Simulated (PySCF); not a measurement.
**Shieldings and the share of exact exchange**

Molecule: SMILES C[Si@@H](F)[Se][SiH3], CH₇FSeSi₂.

Mapped SMILES: `[CH3:1][Si@@H:2]([F:3])[Se:4][SiH3:5]` (H(Xn): hydrogen on atom n).

GIAO shieldings (ppm, equivalent atoms averaged) in PySCF on the PBE0-D3(BJ)/def2-SVP geometry, basis pcSseg-1, gas phase, non-relativistic:

| functional | exact exchange (%) | σ(Si2) | σ(Si5) | σ(F3) | σ(Se4) |
| --- | --- | --- | --- | --- | --- |
| BLYP | 0 | 282.6 | 383.1 | 340.0 | 2201.9 |
| BP86 | 0 | 289.8 | 392.2 | 341.0 | 2241.9 |
| PBE | 0 | 290.8 | 395.3 | 339.9 | 2249.8 |
| B3LYP | 20 | 298.6 | 395.1 | 353.2 | 2268.3 |
| PBE0 | 25 | 311.0 | 409.4 | 356.4 | 2327.7 |
| mPW1PW91 | 25 | 309.9 | 406.6 | 357.1 | 2321.7 |
| HF | 100 | 367.7 | 447.1 | 388.4 | 2482.0 |

Q: Fit each shielding as a line in the percentage of exact exchange.

A: σ(Si2) = 287.7 + 0.80 x (rms 3.4 ppm); σ(Si5) = 390.2 + 0.57 x (rms 4.7 ppm); σ(F3) = 342.1 + 0.48 x (rms 2.1 ppm); σ(Se4) = 2237.8 + 2.52 x (rms 20.9 ppm). The functionals also differ in their semilocal parts, which the line can't hold; Hartree–Fock has no correlation at all.

Q: What does the line predict for BHandHLYP (50 %), and what does the run give?

A: σ(Si2): 327.7 predicted, 323.3 computed; σ(Si5): 418.7 predicted, 413.6 computed; σ(F3): 366.1 predicted, 368.7 computed; σ(Se4): 2363.8 predicted, 2352.8 computed ppm.

Cost: 8 timed runs behind this (inputs of 12 atoms) took 17 to 26 s of wall time each (median 25 s), on one thread of Arm Neoverse V1. Of these: HF/pcSseg-1 NMR shielding, 17 s; B3LYP/pcSseg-1 NMR shielding, 23 s; BHandHLYP/pcSseg-1 NMR shielding, 25 s; PBE/pcSseg-1 NMR shielding, 25 s; BLYP/pcSseg-1 NMR shielding, 26 s; PBE0/pcSseg-1 NMR shielding, 26 s. This isn't a like-for-like benchmark. The hosts were shared with other jobs, which can slow a run.
